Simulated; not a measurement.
Pd4+, 42 electrons, occupied as [Kr] 4d6.

All-electron calculation, Dirac Kohn-Sham, LDA (Slater exchange, Perdew-Wang correlation), spin-unpolarised, spherical densities, finite nucleus; open shells fill j = l - 1/2 first; Fermi nuclear charge, rms radius 4.5318 fm. Program: a radial shooting solver on a logarithmic mesh with Libxc functionals.

Energy parts (eV):
total: -137088.469
kinetic: 143156.118
electron-nucleus: -329978.903
Hartree: 53472.886
exchange-correlation: -3738.570

Orbitals (lengths in bohr, moments of r in powers of bohr; <r^-3> diverges for s and p1/2; r(max) is where P^2 peaks):
orbital  occ.  eigenvalue (eV)  <r^-3>   r(max)      <r^4>      <r>  small-component weight
1s1/2       2        -24180.47       -  0.02068  4.900e-06  0.03188                2.83e-02
2s1/2       2        -3581.784       -   0.1171  0.0008766   0.1381                5.90e-03
2p1/2       2        -3328.772       -  0.09052  0.0005722   0.1172                5.92e-03
2p3/2       4        -3169.631    3248  0.09470  0.0006555   0.1222                5.69e-03
3s1/2       2        -694.0026       -   0.3424    0.04190   0.3797                1.64e-03
3p1/2       2        -594.0406       -   0.3286    0.04173   0.3715                1.59e-03
3p3/2       4        -566.2730   575.8   0.3385    0.04656   0.3824                1.53e-03
3d3/2       4        -388.6056   87.81   0.2802    0.04302   0.3556                1.42e-03
3d5/2       6        -383.0596   82.88   0.2830    0.04454   0.3591                1.40e-03
4s1/2       2        -142.8993       -   0.8464      1.437   0.9318                4.24e-04
4p1/2       2        -111.3449       -   0.8845      1.957   0.9937                3.73e-04
4p3/2       4        -106.5889   98.77   0.9087      2.185    1.022                3.56e-04
4d3/2       4         -57.7488   10.21    1.036      5.615    1.246                2.41e-04
4d5/2       2         -57.1178   9.583    1.045      5.813    1.257                2.37e-04

The highest occupied level is 4d5/2 at -57.118 eV. The density falls to 0.001 e/bohr^3 at r = 2.93 bohr. The electron density at the nucleus is 1.322e+05 e/bohr^3. For comparison, the ionisation energy in NIST's Atomic Spectra Database is 61 eV (theoretical). In exact Kohn-Sham theory the highest level is minus the ionisation energy, but local and semilocal functionals leave it too shallow, through self-interaction and a potential that decays too fast; potentials with the right tail come closer.

Beside tabulated values, note that spin-unpolarised runs miss the spin-polarisation part of the exchange energy of open shells.

The calculation behind this took 0.14 s of wall time on one thread (processor not recorded).
